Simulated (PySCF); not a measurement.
Quadrupolar nuclei of `C[Si](C)(C)c1ccpcn1` in NMR

C7H12NPSi.
Numbering: `[CH3:1][Si:2]([CH3:3])([CH3:4])[c:5]1[cH:6][cH:7][p:8][cH:9][n:10]1` (hydrogens: H11, H12, H13 on C1; H14, H15, H16 on C3; H17, H18, H19 on C4; H20 on C6; H21 on C7; H22 on C9)

Structure used (GFN2-xTB), in Å, numbered top down from 1:
```
atom  x, y, z in Å
C1    -1.9910    0.8775   -1.0506
Si2   -0.9653   -0.2827    0.0633
C3    -1.5612   -0.1780    1.8686
C4    -1.0886   -2.0757   -0.5797
C5     0.8467    0.3059    0.0067
C6     1.8671   -0.3811   -0.6511
C7     3.1718    0.0573   -0.7050
P8     3.7396    1.5233    0.0374
C9     2.2125    2.0397    0.7169
N10    1.0469    1.4554    0.6472
H11   -3.0522    0.6654   -0.9643
H12   -1.7180    0.7757   -2.0971
H13   -1.8374    1.9145   -0.7697
H14   -2.6244   -0.3844    1.9457
H15   -1.3825    0.8139    2.2703
H16   -1.0400   -0.8886    2.5032
H17   -0.4773   -2.7555    0.0067
H18   -0.7720   -2.1534   -1.6157
H19   -2.1126   -2.4320   -0.5281
H20    1.6088   -1.3091   -1.1430
H21    3.9022   -0.5404   -1.2400
H22    2.2164    2.9718    1.2775
```

Computed at PBE0/pcSseg-1 (PySCF, non-relativistic):

```json
{"atom": "N10", "environment": "pyridine-type nitrogen", "nucleus": "14N", "spin I": "1", "Q (b)": "0.02044", "CQ = χzz (MHz)": "-5.674", "η": "0.433"}
```

Question: Recover the principal values of the field gradient from CQ = 234.96 MHz × Q × Vzz, η = (Vxx − Vyy)/Vzz and a zero trace.

Answer: Vxx = −Vzz(1 − η)/2 and Vyy = −Vzz(1 + η)/2, in au:

```
atom  Vxx (au)  Vyy (au)  Vzz (au)  Vzz (10²¹ V/m²)
 N10     0.335     0.847    -1.181           -11.48
```

Question: PQ = |CQ|√(1 + η²/3), νQ = 3|CQ|/[2I(2I − 1)], ν0 = |g|·7.62259 MHz/T·B with g(14N) = 0.40376: values at 14.1 T?

Answer: 
```
atom  PQ (MHz)  νQ (MHz)  ν0 (MHz)  νQ/ν0
 N10     5.849     8.511     43.40  0.196
```

For N10: PQ = 5.674 × 1.0308, νQ = 5.674 × 1.5000, ν0 = 3.0777 MHz/T × 14.1 T.

The couplings are those of the rigid, isolated species; surroundings and motion change them. GFN2-xTB bond lengths can be off by several hundredths of an ångström, more for odd bonds, and the gradients follow them. The small basis limits the accuracy of the gradients.

Run time: the PBE0/pcSseg-1 NMR shielding run behind this (22 atoms in its input) took 2 min of wall time on one thread (processor not recorded).
